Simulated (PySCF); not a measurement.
Species: Cu(PH3)Ph, C₆H₈CuP (singlet state).
Structure used (PBE0-D3(BJ)/def2-SVP), in Å, numbered top down from 1:
```xyz
16
C6H8CuP angstrom
Cu     0.008   -0.041    1.782
P     -0.017   -0.079    4.001
H     -1.003   -0.845    4.676
H     -0.192    1.132    4.721
H      1.115   -0.559    4.710
C      0.008    0.000   -0.130
C     -1.185   -0.073   -0.876
C     -1.195   -0.047   -2.272
C      0.003    0.055   -2.978
C      1.203    0.130   -2.273
C      1.198    0.102   -0.877
H     -2.148   -0.153   -0.360
H     -2.144   -0.105   -2.813
H      0.001    0.076   -4.071
H      2.151    0.210   -2.815
H      2.163    0.163   -0.361
```

NICS is the negative of the GIAO shielding at a point without a nucleus: at the ring centre (0) and 1 Å above and below it (1); zz is the component along the ring normal. Level: GIAO B3LYP/pcSseg-1 (pcSseg-2 on Cu) (PySCF, non-relativistic, gas phase) on the PBE0-D3(BJ)/def2-SVP geometry, one conformer.

Ring bond lengths (Å): C6–C7 1.409, C7–C8 1.396, C8–C9 1.394, C9–C10 1.394, C10–C11 1.396, C11–C6 1.409.

Give the NICS values of each ring in ppm.

```
               ring                   type  NICS(0)  NICS(1), two faces  NICS(1)zz, two faces  rms pucker (Å)  centre to ring atoms, mean (Å)
C6–C7–C8–C9–C10–C11  6-membered carbocycle     -7.9       -11.1 / -11.1         -27.7 / -27.7            0.00                            1.40
```

What can be read from them?

- C6–C7–C8–C9–C10–C11: mean NICS(1)zz -27.7 ppm, shielded.

What is the mean of the two in-plane components of NICS at the second NICS(1) probe listed for ring C6–C7–C8–C9–C10–C11, 1 Å off the ring?

The isotropic value is a third of the trace: (3 × -11.1 − (-27.7))/2 = -2.8 ppm.

List the ring angles.

- C6–C7–C8–C9–C10–C11: C6 116.0°, C7 122.3°, C8 120.1°, C9 119.2°, C10 120.1°, C11 122.3°; sum 720.0° against 720° for a flat convex ring.

How shielded are the nuclei of the rings and their hydrogens (means over atoms taken as equivalent)?

```csv
atoms,environment,σ isotropic (ppm),"principal values of the symmetric part, first atom (ppm)"
C6,carbon bonded to 2 C and Cu,13.7,"-69.4, -60.7, 171.2"
C7 (×2),carbon bonded to 2 C and H,33.7,"-86.9, 38.1, 149.8"
C8 (×2),carbon bonded to 2 C and H,46.9,"-70.2, 45.8, 165.0"
C9,carbon bonded to 2 C and H,47.8,"-64.7, 41.1, 166.9"
H12 (×2),hydrogen on carbon,23.94,"19.2, 22.5, 30.0"
H13 (×2),hydrogen on carbon,24.38,"21.3, 24.4, 27.5"
H14,hydrogen on carbon,24.37,"21.2, 24.9, 27.0"
```

How do the values depend on the level or the medium?

| level | NICS(0), C6–C7–C8–C9–C10–C11 | mean NICS(1)zz, C6–C7–C8–C9–C10–C11 |
| --- | --- | --- |
| B3LYP/pcSseg-1 (pcSseg-2 on Cu), gas | -7.9 | -27.7 |
| PBE/pcSseg-1 (pcSseg-2 on Cu), gas | -7.6 | -26.8 |
| PBE0/pcSseg-1 (pcSseg-2 on Cu), gas | -7.9 | -28.0 |

The geometry is the same throughout.

Wall times with 16 atoms in the input: B3LYP/pcSseg-1 Cu:pcSseg-2 NMR shielding, 46 s; PBE0/pcSseg-1 Cu:pcSseg-2 NMR shielding, 60 s; PBE/pcSseg-1 Cu:pcSseg-2 NMR shielding, 74 s. They ran on one thread of Arm Neoverse V2. The times give a sense of scale, and aren't a controlled comparison. The hosts were shared with other jobs.
